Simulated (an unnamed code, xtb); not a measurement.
Ranking isomers of C5H11N2+

5 gas-phase structures of C5H11N2+, from a drawn sample of its isomers (lower ones may exist). Each was relaxed with GFN2-xTB:

A. a singlet given by its coordinates
B. `[H]/N=C/C/[N+](C)=C\C`, a singlet
C. a singlet given by its coordinates
D. `C/N=C/C1C[NH2+]C1`, a singlet
E. `[H]/N=C\C/[N+](C)=C\C`, a singlet

C (Å):

```tsv
atom	x (Å)	y (Å)	z (Å)
C	-1.1889	-0.7180	-1.0533
C	-0.5778	0.9936	0.5629
C	0.4614	-1.2116	0.5774
C	1.6112	-0.9863	-0.4425
C	1.0922	-1.1776	-1.7975
N	-0.6782	-0.4112	0.2264
N	-0.1486	-0.9719	-2.0761
H	-1.8321	0.0889	-1.4148
H	-1.7874	-1.6410	-1.0196
H	-1.5397	1.4724	0.3951
H	-0.3392	1.0832	1.6196
H	0.1851	1.5256	-0.0187
H	0.1762	-2.2663	0.5715
H	0.7942	-0.9529	1.5811
H	1.9522	0.0498	-0.3264
H	2.4755	-1.6264	-0.2616
H	1.7473	-1.5381	-2.5833
H	-0.5030	-1.1761	-3.0072
```

Close contacts (Å): C1–N6 1.41, C1–N7 1.48, C2–N6 1.45, C3–C4 1.55, C3–N6 1.44, C4–C5 1.46, C5–N7 1.29, C1–H8 1.09, C1–H9 1.10, C2–H10 1.09, C2–H11 1.09, C2–H12 1.10, C3–H13 1.09, C3–H14 1.09, C4–H15 1.10, C4–H16 1.09, C5–H17 1.08, N7–H18 1.02.

A (Å):

```yaml
atoms:
  - { symbol: C, position_ang: [-0.1484, 0.4746, -0.7676] }
  - { symbol: C, position_ang: [-1.3564, 1.1831, 1.2221] }
  - { symbol: C, position_ang: [-2.0697, -0.6563, -0.2134] }
  - { symbol: C, position_ang: [-0.9524, -1.6066, -0.4190] }
  - { symbol: C, position_ang: [1.4182, -1.5037, -0.9891] }
  - { symbol: N, position_ang: [-1.4244, 0.6502, -0.1285] }
  - { symbol: N, position_ang: [0.1204, -0.9793, -0.7083] }
  - { symbol: H, position_ang: [0.6481, 1.0476, -0.2869] }
  - { symbol: H, position_ang: [-0.1994, 0.7552, -1.8294] }
  - { symbol: H, position_ang: [-2.3690, 1.2943, 1.6003] }
  - { symbol: H, position_ang: [-0.9078, 2.1724, 1.1825] }
  - { symbol: H, position_ang: [-0.7829, 0.5518, 1.9107] }
  - { symbol: H, position_ang: [-2.6739, -0.8807, 0.6680] }
  - { symbol: H, position_ang: [-2.7430, -0.6982, -1.0833] }
  - { symbol: H, position_ang: [-1.0198, -2.6804, -0.3484] }
  - { symbol: H, position_ang: [1.7648, -1.1277, -1.9533] }
  - { symbol: H, position_ang: [2.1258, -1.1683, -0.2277] }
  - { symbol: H, position_ang: [1.4021, -2.5918, -1.0082] }
```

Close contacts (Å): C1–N6 1.44, C1–N7 1.48, C2–N6 1.45, C3–C4 1.48, C3–N6 1.46, C4–N7 1.28, C5–N7 1.43, C1–H8 1.09, C1–H9 1.10, C2–H10 1.09, C2–H11 1.09, C2–H12 1.10, C3–H13 1.09, C3–H14 1.10, C4–H15 1.08, C5–H16 1.09, C5–H17 1.09, C5–H18 1.09.

Question: Estimate their order in r2SCAN-D4/def2-SVP energy at these geometries, lowest first.

Answer: Calculated order at r2SCAN-D4/def2-SVP: C (0.000), B (0.263), A (0.317), D (0.728), E (0.784) eV.

Energies above the lowest of each column, in eV; the last columns are at B3LYP-D3(BJ)/def2-SVP geometries and were run for some of them only (a dash: not run or not comparable):

| structure | GFN2-xTB | HF/STO-3G | r2SCAN-D4/def2-SVP | B3LYP-D3(BJ)/def2-SVP | CCSD(T)/def2-SVP + ΔMP2/def2-TZVPP |
| --- | --- | --- | --- | --- | --- |
| C | 0.100 | 0.031 | 0.000 | 0.000 | 0.000 |
| B | 0.871 | 1.345 | 0.263 | 0.183 | 0.075 |
| A | 0.000 | 0.000 | 0.317 | 0.319 | 0.227 |
| D | 1.086 | 0.661 | 0.728 | 0.692 | – |
| E | 1.096 | 1.824 | 0.784 | – | – |

CCSD(T)/def2-SVP + ΔMP2/def2-TZVPP puts C lowest of those it was run on; GFN2-xTB picks A, HF/STO-3G picks A. Some further structures that were screened fall inside this span and aren't listed. Flexible structures stand in one conformer each, not always the lowest. Frequencies (GFN2-xTB) were run for A, B, C alone. ΔMP2 is the change of the MP2 energy from the smaller to the larger basis.

Over these structures GFN2-xTB departs from r2SCAN-D4/def2-SVP by 0.257 eV on average once a common shift is removed. The r2SCAN-D4/def2-SVP energy: about 2.1 s on a shared host (unnamed code).

Hardware for the timed runs behind this: 4 threads of Arm Neoverse V1. The machines were shared with other jobs. The unnamed code was a development build.
